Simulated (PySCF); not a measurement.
Dipole moment and polarisability of `Fc1csc(Cl)p1`

Species: C3HClFPS.
Structure used (GFN2-xTB), in Å, numbered top down from 1:
```xyz
8
C3HClFPS angstrom
F     -2.098    1.332    0.060
C     -0.942    0.649    0.028
C     -0.951   -0.701   -0.062
S      0.586   -1.455   -0.095
C      1.463    0.037    0.017
Cl     3.174   -0.060    0.034
P      0.606    1.523    0.107
H     -1.830   -1.315   -0.114
```

Level: PBE0/def2-SVPD (PySCF), static field, nuclei fixed, core orbitals frozen in the response. The polarisability tensor in these axes (au):

```
x   111.58  -2.87   0.51
y    -2.87 101.72   3.00
z     0.51   3.00  57.04
```

Task: Give the principal values, the mean and the anisotropy Δα = √{½[(α1 − α2)² + (α2 − α3)² + (α1 − α3)²]}.

Result: Principal values 56.83, 101.15 and 112.35 au; mean 90.11 au = 13.35 Å³ = 14.86 × 10⁻⁴⁰ C²·m²/J; Δα = 50.86 au (56 % of the mean).

Task: What is the dipole moment, and where does it point?

Result: (-0.40, -1.59, -0.11) D, 1.64 D in size, pointing from the negative to the positive side. Measured along this direction, the outermost atoms are P7 at the negative end and H8 at the positive end.

Task: Directions of the eigenvectors, and the extent of the frame along each?

Result: Largest value along (0.97, -0.26, -0.01), where the nuclei span 5.45 Å; middle along (0.26, 0.96, 0.07), 3.38 Å; least along (-0.01, -0.07, 1.00), 0.00 Å. The response follows the extents in order.

Task: What depolarisation ratio follows for Rayleigh scattering of linearly polarised light, taking the static tensor?

Result: ρ = 3Δα²/(45ᾱ² + 4Δα²) = 7759.4/(365409 + 10345.8) = 0.0207.

Task: What would n − 1 = 2πNα be for an ideal gas of these molecules at 500 K and 1 atm, electronic part alone?

Result: N = p/kT = 1.4678 × 10¹⁹ cm⁻³, so n − 1 = 2π × N × 13.35 × 10⁻²⁴ cm³ = 1231 × 10⁻⁶ at long wavelengths.

Geometry: GFN2-xTB; no solvent, vibrations or thermal averaging.

These values come from a run that also computed excited states. Time: 31 s (grids of density and orbitals included). Hardware: Arm Neoverse V1, one thread (shared host).
